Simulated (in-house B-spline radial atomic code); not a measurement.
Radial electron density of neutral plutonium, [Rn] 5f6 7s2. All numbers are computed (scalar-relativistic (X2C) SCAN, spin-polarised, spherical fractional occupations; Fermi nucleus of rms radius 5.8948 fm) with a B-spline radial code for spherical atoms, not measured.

One-electron X2C: radii and densities carry no picture-change correction, so inner-shell <1/r> comes out high (for 1s by about 2 % at Z = 33, 5 % at 54, 10 % at 75, 30 % at 118) and <r> low.

Columns: r (bohr), 4πr²n(r) (electrons per bohr), bar.

```
0.000213    7.215 ##
 0.00027    9.679 ##
0.000343    12.89 ###
0.000435       17 ####
0.000552    22.26 #####
  0.0007    28.91 #######
0.000889    37.28 #########
 0.00113    47.64 ###########
 0.00143    59.87 ##############
 0.00182    74.49 ##################
 0.00231    90.68 #####################
 0.00293    107.7 #########################
 0.00371      124 #############################
 0.00471    137.6 ################################
 0.00598    145.9 ##################################
 0.00759    146.6 ###################################
 0.00963    139.5 #################################
  0.0122      128 ##############################
  0.0155    119.5 ############################
  0.0197    123.7 #############################
   0.025    144.5 ##################################
  0.0317    172.4 #########################################
  0.0402    186.3 ############################################
   0.051    172.6 #########################################
  0.0648    148.9 ###################################
  0.0822    151.2 ####################################
   0.104    175.3 #########################################
   0.132    170.2 ########################################
   0.168    126.7 ##############################
   0.213    111.6 ##########################
   0.271    129.8 ###############################
   0.343    112.1 ##########################
   0.436    64.99 ###############
   0.553    44.19 ##########
   0.702    39.81 #########
   0.891    28.44 #######
    1.13    17.75 ####
    1.43    12.04 ###
    1.82    7.372 ##
    2.31    3.513 #
    2.93    1.523 
    3.72    0.835 
    4.72   0.4892 
    5.99   0.2102 
     7.6  0.05588 
    9.65 0.008202 
    12.2 0.0006351 
    15.5 2.088e-05
```

On this grid the curve has 4 maxima, near 0.00759, 0.0402, 0.104, 0.271 bohr.

The 5f up radial function P(r) = rR(r), positive near the nucleus:

```tsv
r (bohr)	P
0.0197	0.001542
0.0317	0.007489
0.051	0.03188
0.0822	0.1114
0.132	0.2828
0.213	0.4453
0.343	0.2452
0.553	-0.4104
0.891	-0.8809
1.43	-0.7547
2.31	-0.3874
3.72	-0.1381
5.99	-0.03637
9.65	-0.004333
```

Run time: the calculation behind this took 0.99 s (wall time) on one thread (processor not recorded).
